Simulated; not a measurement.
Consider the ligand exchange at a B–C bond: `S=CB(S)Cl` + HBr → `SB(Cl)Br` + `C=S`.

Computed with an electronic-structure code on PBE0-D4/def2-TZVP structures; ΔE is electronic, products minus reactants. CCSD(T)/CBS is the MP2 limit (def2-TZVPP, def2-QZVPP) plus CCSD(T) − MP2 in def2-TZVPP, frozen cores. This one scheme is used for every species. DFT in def2-TZVPP. B3LYP here is the variant with VWN-RPA as its local correlation; programs differ in this. HSE06 is defined as in plane-wave codes. For Br outer-core shells are correlated without core-valence functions, which leaves a few kJ/mol of doubt a bond. Scalar relativity is left out up to krypton. Each species was taken in one conformer, which may not be the lowest.

| level | ΔE (kcal/mol) | difference from CCSD(T)/CBS |
| --- | --- | --- |
| LDA (SPW92) | -11.2 | 2.7 |
| revPBE-D4 | -12.3 | 1.6 |
| B3LYP-D4 | -12.6 | 1.3 |
| ωB97X-V | -14.0 | -0.1 |
| B2PLYP | -13.8 | 0.1 |
| PBE-QIDH | -14.3 | -0.4 |
| PBE | -13.1 | 0.8 |
| HSE06 | -13.8 | 0.1 |
| CAM-B3LYP | -13.3 | 0.6 |
| SCS-MP2/def2-QZVPP | -14.2 | -0.3 |
| CCSD(T)/CBS | -13.9 | 0 |

Largest T1 diagnostic among the species: 0.016.

From PBE to PBE0 (25 % exact exchange), in def2-TZVPP and without D4, ΔE moves by −0.7 kcal/mol. At CCSD(T), def2-SVP lies +1.0 kcal/mol from the extrapolated value and def2-TZVPP +0.4 kcal/mol. The D4 term adds +0.8 kcal/mol with B3LYP and +0.5 kcal/mol with PBE0; it sums over pairs of atoms, weighted by their polarisabilities, and B3LYP, whose exchange is more repulsive, gets the larger term.

CCSD(T)/CBS has its own doubt, a few kJ/mol and more with outer-core shells, so smaller differences from it don't rank the levels.

Wall times of runs on species here (2 to 7 atoms): revPBE-D4/def2-TZVPP single point (4 runs), 0.55 to 3.1 s each; PBE0-D4/def2-TZVPP single point (4 runs), 0.5 to 4.5 s each; PBE0-D4/def2-TZVP relaxation (4 runs), 2.5 to 40 s each; PBE0-D4/def2-TZVP vibrational analysis (4 runs), 3.5 s to 2.6 min each. They ran on 2 threads of various AMD EPYC and Arm Neoverse processors (where recorded). Some hosts were shared, so the times are rough. The program was a development build.
